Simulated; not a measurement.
Charge is removed step by step from the 6d level of neutral livermorium, starting from [Rn] 5f14 6d10 7s2 7p4. Calculated with a radial shooting solver on a logarithmic mesh with Libxc functionals: scalar-relativistic Kohn-Sham, SCAN, spin-unpolarised, spherical densities, finite nucleus; meta-GGA in the generalised Kohn-Sham scheme; Fermi nuclear charge, rms radius 6.12 fm (estimated from 0.836 A^(1/3) + 0.57 fm).

removed (e),E - E(0) (eV),eigenvalue (eV),E minus straight line (eV)
0,0.000,-26.823,0.000
0.1,2.734,-27.891,-0.505
0.2,5.575,-28.977,-0.903
0.3,8.526,-30.082,-1.191
0.4,11.589,-31.205,-1.368
0.5,14.764,-32.344,-1.432
0.6,18.053,-33.500,-1.382
0.7,21.460,-34.672,-1.215
0.8,24.983,-35.859,-0.930
0.9,28.628,-37.061,-0.525
1,32.392,-38.278,0.000

Removing the whole electron costs 32.392 eV by Delta-SCF, against 26.823 eV from minus the eigenvalue at the starting occupation. Slater's transition state (half an electron removed) gives 32.344 eV. Integrating minus the eigenvalue over the occupation (Janak's theorem) gives 32.413 eV. In this scalar-relativistic scheme the density is built from large components alone, so the theorem holds only approximately. The mean slope of the eigenvalue, de/dn, is 11.5 eV per electron.

Run times: 11 timed runs behind this took 0.17 to 0.18 s of wall time each (median 0.17 s), on one thread (processor not recorded).
